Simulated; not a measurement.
A set of 12 reactions (ligand exchange), with CCSD(T)/CBS values in kJ/mol:

```
                                                                            reaction      ΔE
                                 `BOC(B)O` + `FC1N[SiH2]1` → `BN1[SiH2]C1F` + `BOCO`  -161.2
                                  `P[SiH2][GaH2]` + CH₃OH → `C[O][GaH2]` + `[SiH3]P`   -49.8
                                           `F[SiH]1C=N1` + NH₃ → `N[SiH]1C=N1` + H–F    69.2
                           `[CH3][In]([OH])[F]` + H₂Te → `[CH3][In]([F])[TeH]` + H₂O  -106.3
                         `BC1BOCO1` + `N=C(O)[SiH3]` → `B/N=C(/O)[SiH3]` + `B1COCO1`   -89.0
                 `[NH2][Hf]([F])([F])[F]` + `CNC` → `C[N](C)[Hf]([F])([F])[F]` + NH₃    -7.1
                                      `NC(=O)[SiH2]Cl` + H–F → `NC(=O)[SiH2]F` + HCl   -31.1
                                       `[OH][Zn][SH]` + CH₃OH → `C[O][Zn][OH]` + H₂S    70.5
                                       `C[SiH](O)Br` + CH₃NH₂ → `CN[SiH](O)Br` + CH₄   -68.1
`[SiH3][SiH2]OBCl` + `[OH][Ga]([OH])[Cl]` → `[OH][Ga]([Cl])[O][SiH3]` + `[SiH3]OBCl`  -106.3
                             `[OH][Ga]([SH])[Cl]` + HBr → `[OH][Ga]([Cl])[Br]` + H₂S   -30.6
                                              `C=CB(S)Cl` + HCl → `C=CB(Cl)Cl` + H₂S    -8.4
```

Computed with an electronic-structure code on PBE0-D4/def2-TZVP structures; ΔE is electronic, products minus reactants. CCSD(T)/CBS adds triple-zeta CCSD(T) − MP2 to the extrapolated MP2 energy (def2 sets, frozen cores). This one scheme is used for every species. DFT in def2-TZVPP. B3LYP here is the variant with VWN-RPA as its local correlation; programs differ in this. def2 core potentials past Kr. For Br, Ga, Hf, In, Te outer-core shells are correlated without core-valence functions, which leaves a few kJ/mol of doubt a bond. Scalar relativity is left out up to krypton. One conformer a species, not always the lowest. Close contacts that the SMILES don't draw, and that count in the energies: B···O 1.72 Å in `BOC(B)O`.

(1) Give the mean, mean absolute and largest difference (level minus CCSD(T)/CBS, kJ/mol) for: PBE-D4, B3LYP-D4, ωB97X-V, B2PLYP, PBE, r2SCAN, PBE0, HF/def2-TZVPP, SCS-MP2/def2-TZVPP, HF/def2-QZVPP, MP2/def2-QZVPP, SCS-MP2/def2-QZVPP, HF/CBS(def2), CCSD/CBS(def2). (An estimate is asked.)

The largest T1 diagnostic in the set is 0.017, for `C[O][Zn][OH]` (customary mark 0.02).

CCSD(T)/CBS is a level of theory with its own doubt, and the functionals carry their triple-zeta basis error, so these figures describe this set and don't rank the functionals.

Results:

(1) The calculation gave: 
```tsv
level	mean	mean absolute	largest
PBE-D4	5.4	7.3	30.0
B3LYP-D4	-1.4	3.7	-12.6
ωB97X-V	1.1	3.7	10.7
B2PLYP	-2.1	5.1	-9.3
PBE	5.8	7.8	30.6
r2SCAN	1.6	4.1	9.0
PBE0	4.2	5.8	20.2
HF/def2-TZVPP	-6.2	12.4	-30.9
SCS-MP2/def2-TZVPP	-4.2	5.8	-13.8
HF/def2-QZVPP	-6.6	13.0	-31.1
MP2/def2-QZVPP	-2.8	3.3	-9.3
SCS-MP2/def2-QZVPP	-3.6	4.4	-13.8
HF/CBS(def2)	-6.7	13.1	-31.4
CCSD/CBS(def2)	-0.6	1.8	-4.3
```

Wall times of runs on species here (2 to 13 atoms): PBE-D4/def2-TZVPP single point (42 runs), 0.2 to 4.6 s each on 2 to 4 threads, plus one NVIDIA H100 GPU for one of the runs; B3LYP-D4/def2-TZVPP single point (42 runs), 0.25 to 10 s each on 2 to 4 threads, plus one NVIDIA H100 GPU for one of the runs; wB97X-V/def2-TZVPP single point (42 runs), 0.4 to 14 s each on 2 to 4 threads, plus one NVIDIA H100 GPU for one of the runs; MP2/def2-QZVPP single point (28 runs), 4.9 to 32 s each on 2 to 4 threads, plus one NVIDIA H100 GPU for 3 of the runs; PBE0-D4/def2-TZVP relaxation (42 runs), 0.6 s to 2.4 min each on 2 to 4 threads, plus one NVIDIA H100 GPU for 3 of the runs; PBE0-D4/def2-TZVP vibrational analysis (34 runs), 0.8 s to 3.4 min each on 2 to 4 threads, plus one NVIDIA H100 GPU for one of the runs. They ran on various AMD EPYC, Arm Neoverse and Intel Xeon processors (where recorded). Some hosts and some GPUs were shared, and the program was a development build.
